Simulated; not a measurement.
An input meant for C11H11W⁺, that is WCp(C6H6) with one electron fewer (charge 1, singlet; scaled by 1.05).

```yaml
crystal:
  periodic: [false, false, false]
  atoms:
    - {symbol: W, position_ang: [0.000560, -0.002634, 0.017978]}
    - {symbol: C, position_ang: [0.764662, 0.077819, 1.259319]}
    - {symbol: C, position_ang: [0.297986, -0.710746, 1.467971]}
    - {symbol: C, position_ang: [-0.585510, -0.507002, 1.465327]}
    - {symbol: C, position_ang: [-0.775563, 0.462148, 1.463936]}
    - {symbol: C, position_ang: [0.197778, 0.750659, 1.466830]}
    - {symbol: H, position_ang: [1.452861, 0.148175, 1.486135]}
    - {symbol: H, position_ang: [0.663009, -1.346515, 1.271782]}
    - {symbol: H, position_ang: [-1.106829, -0.960420, 1.267295]}
    - {symbol: H, position_ang: [-1.257283, 0.751658, 1.475562]}
    - {symbol: H, position_ang: [0.378938, 1.423912, 1.481312]}
    - {symbol: C, position_ang: [0.364408, 0.855323, -1.238319]}
    - {symbol: C, position_ang: [0.897304, 0.186655, -1.062727]}
    - {symbol: C, position_ang: [0.685698, -0.693661, -1.068145]}
    - {symbol: C, position_ang: [-0.357214, -0.994898, -1.250887]}
    - {symbol: C, position_ang: [-1.039003, -0.158146, -1.071892]}
    - {symbol: C, position_ang: [-0.678873, 0.695360, -1.244289]}
    - {symbol: H, position_ang: [0.547336, 1.756853, -1.205929]}
    - {symbol: H, position_ang: [1.578348, 0.328145, -1.034817]}
    - {symbol: H, position_ang: [1.204541, -1.223658, -1.042030]}
    - {symbol: H, position_ang: [-0.541845, -1.753845, -1.222973]}
    - {symbol: H, position_ang: [-1.571738, -0.280008, -1.221644]}
    - {symbol: H, position_ang: [-1.027532, 1.428701, -1.039657]}
basis:
  gaussian: {orbitals: def2-SVP}
total_charge: 1
hamiltonian: {xc: {name: B2GP-PLYP}}
scf: {omitted_lower_state_checks: [starts]}
```

```sh
$ dft run in.yaml --threads 4 --pin off --events-out ev --progress --plain --max-ram 6963MiB
```

Output, abridged:

```
Functional definition: B2GP-PLYP
2462 factors; integrals over basis functions are off by at most 4.2e-4 eV
mean field evaluation 1: about -13014.8991 eV, gradient 2.0e2 eV
mean field evaluation 2: about -13014.9102 eV, gradient 2.0e2 eV
mean field evaluation 4: about -13079.0326 eV, gradient 2.9e1 eV
mean field evaluation 8: about -13080.2579 eV, gradient 3.1e-1 eV
mean field evaluation 16: about -13080.2575 eV, gradient 3.4e-3 eV
mean field -13080.25747477 eV, -480.6905960809 hartree, gradient 4.8e-6 eV, S^2 0.000000; 0 other end points of the search recorded, 0 dependent functions left out
11 core orbitals not correlated: weight in the atoms' cores, before any rotation towards them, 1.000 or more for the frozen orbitals, at most 0.000 for the correlated occupied ones
reference -13080.25762856 eV, -480.6906017327 hartree; 34, 34 occupied and 196, 196 virtual orbitals, 2462 factors
second order -58.27340447 eV of doubles, -0.00000000 eV of singles
Total energy: -13101.23605417 eV, -481.4615446541 hartree
Checks for a lower state left out: starts
```

(1) What is wrong with this run?

Answers

(1) The geometry is squeezed to about two thirds of its size. The run converged. The result belongs to that input, not to the species as meant.

The calculation behind this (23 atoms in its input) took 41 s of wall time on 4 threads of Intel Xeon at 2.5 GHz. The host was shared, so the time is rough. The program was a development build.
